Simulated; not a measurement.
Values are calculated unless marked as measured or tabulated.
Ts0.3+, 116.7 electrons, occupied as [Rn] 5f14 6d9.7 7s2 7p5 (fractional occupations, a model configuration). Code: a radial shooting solver on a logarithmic mesh with Libxc functionals. Model: scalar-relativistic Kohn-Sham, SCAN, spin-unpolarised, spherical densities, finite nucleus; meta-GGA in the generalised Kohn-Sham scheme; Fermi nuclear charge, rms radius 6.13 fm (estimated from 0.836 A^(1/3) + 0.57 fm).

Radial electron density D(r) = 4 pi r^2 rho(r):

r (bohr),D(r) (e/bohr)
0.0005872,55.52
0.0008086,75.07
0.001105,98.18
0.001521,125.2
0.002078,152.4
0.002862,176.6
0.00391,190.5
0.005385,189.1
0.007356,173.4
0.01013,156.9
0.01384,164.0
0.01906,206.1
0.02604,246.7
0.03557,234.5
0.04899,197.2
0.06692,223.7
0.09216,245.9
0.1259,184.0
0.1734,187.8
0.2369,174.3
0.3262,90.72
0.4457,86.77
0.6137,63.53
0.8384,35.18
1.155,21.00
1.577,10.47
2.155,5.077
2.968,2.267
4.054,0.6672
5.583,0.08712
7.628,0.004251

D(r) has 5 maxima, at r = 0.00448, 0.0287, 0.0851, 0.199, 0.453 bohr, and minima at 0.0112, 0.0514, 0.144, 0.371 bohr, inside which lie 1.76, 10.41, 30.25, 62.69 electrons.

Run time: the calculation behind this needed 0.19 s of wall time on one thread (processor not recorded).
